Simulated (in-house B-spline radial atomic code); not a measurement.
Settings and results of a run for Th⁺ (an excited or competing configuration). Computed with a B-spline radial code for spherical atoms: Dirac-Hartree-Fock, average of the jj configuration, Fermi nucleus of rms radius 5.7848 fm.

In the input, a minus or plus after the letter marks the j = l - 1/2 or j = l + 1/2 subshell.

Command:
```bash
python run_scf.py task.json out
```
Settings (nuclear radius in fm, mass in u):
```
Z                90
configuration    1s2 2s2 2p6 3s2 3p6 3d10 4s2 4p6 4d10 4f14 5s2 5p6 5d-4 5d+5 6s2 6p6 6d-1 7s2 8f-1
hamiltonian      dirac
method           hf
spin_polarised   False
nucleus          fermi
rms_radius       5.7848
atomic_mass      232.03805
speed_of_light   137.035999084
```

Output (hartree, bohr):
```
 radial grid: 89 intervals, B-splines of order 8, outer radius 102 bohr

 iter        energy (Eh)    residual
    1      -26502.112703    1.56e+00
    2      -26506.220699    9.49e-02
    3      -26506.489450    3.87e-02
    4      -26506.529690    1.64e-02
    5      -26506.537391    3.65e-03
    6      -26506.537924    8.40e-04
    7      -26506.537950    2.37e-04
    8      -26506.537953    8.31e-05
    9      -26506.537953    9.64e-06
   10      -26506.537953    1.48e-06
   11      -26506.537953    1.12e-07

 total energy                    -26506.53795
 kinetic                           32038.5956
 electron-nucleus                 -67942.9846
 electron-electron                  9397.8510

 first-order corrections (not in the total)
   Gaunt                            38.7880
   retardation                      -4.0972
   frequency dependence             -0.9004
   self-energy                      30.8314
   Uehling                          -7.4334
   Wichmann-Kroll                    0.3858
   recoil                            0.0361

 orbital      occ     eigenvalue          <r>       <r^2>       <1/r>       <r^4>     <1/r^2>       r_max    small
 1s1/2      2.000     -4059.3885    0.0141041 0.000278626     117.798  2.2048e-07     37257.7    0.008454  1.21e-01
 2s1/2      2.000      -759.5263    0.0584465  0.00411731     29.6547 3.02404e-05     5803.78     0.05018  2.84e-02
 2p1/2      2.000      -730.8755    0.0475271  0.00285731     29.5683 1.74953e-05     1846.39     0.03607  2.85e-02
 2p3/2      4.000      -604.5587     0.057442  0.00402202     22.2038 3.18411e-05     676.649     0.04471  2.43e-02
 3s1/2      2.000      -194.0743     0.151921    0.026574      10.827  0.00107383     1365.05      0.1414  9.73e-03
 3p1/2      2.000      -181.1022     0.143058   0.0239808     10.7227 0.000918734     448.828      0.1312  9.67e-03
 3p3/2      4.000      -151.8567     0.160862   0.0301002     8.78789  0.00142313      167.53      0.1483  8.46e-03
 3d3/2      4.000      -131.2779     0.139133   0.0227254     8.67033 0.000912608     94.6642      0.1145  8.32e-03
 3d5/2      6.000      -125.3167     0.144441   0.0243654     8.26957  0.00103537     84.2508      0.1191  8.01e-03
 4s1/2      2.000       -51.1409     0.331267    0.123946     4.62182    0.022016     365.651      0.3154  3.47e-03
 4p1/2      2.000       -45.2991     0.330303    0.124208     4.51076   0.0226286     119.086      0.3119  3.37e-03
 4p3/2      4.000       -37.6577     0.364831    0.151216      3.8677   0.0334043     45.5031      0.3447  2.94e-03
 4d3/2      4.000       -28.2721     0.363048    0.151906     3.67913   0.0356729     24.5947      0.3334  2.73e-03
 4d5/2      6.000       -26.8338     0.374181    0.161168     3.53579   0.0401231     21.8787      0.3433  2.61e-03
 4f5/2      6.000       -14.4794     0.366668    0.157698     3.25013   0.0446964     12.8397      0.2948  2.25e-03
 4f7/2      8.000       -14.1151     0.371926    0.162071     3.19835   0.0470555     12.3919      0.2992  2.20e-03
 5s1/2      2.000       -12.4508      0.69939    0.545921     2.01523    0.416963     88.8989      0.6618  1.06e-03
 5p1/2      2.000       -10.1438      0.72987    0.597159     1.90616    0.508164     27.6277       0.683  9.75e-04
 5p3/2      4.000        -8.3273     0.802975    0.722331     1.67859    0.743602     10.8043      0.7504  8.36e-04
 5d3/2      4.000        -4.8305     0.903223    0.924342     1.46182     1.28474     5.10494       0.816  6.60e-04
 5d5/2      5.000        -4.5493     0.929964    0.979718     1.41325     1.44249     4.57563        0.84  6.29e-04
 6s1/2      2.000        -2.7698      1.51276     2.54706    0.874707     9.14459     18.9954       1.403  2.72e-04
 6p1/2      2.000        -1.9953      1.66648     3.10646    0.788071      13.965     5.41708        1.52  2.27e-04
 6p3/2      4.000        -1.6192        1.849     3.82289    0.696948     21.1805     2.11312        1.68  1.86e-04
 6d3/2      1.000        -0.7740      2.47758     6.94749    0.513462     74.1093    0.736984       2.148  1.04e-04
 7s1/2      2.000        -0.6381      3.48105     13.4529    0.363469     254.774     3.33693        3.19  5.56e-05
 8f5/2      1.000        -0.0567      23.4029     622.209   0.0601784      524652   0.0123359       25.54  2.96e-06
```

Run time, properties included: 4.2 s on 1 thread of Arm Neoverse V1, with other jobs on the host.

For the Dirac Hamiltonian the kinetic term is c α·p + (β - 1)c².
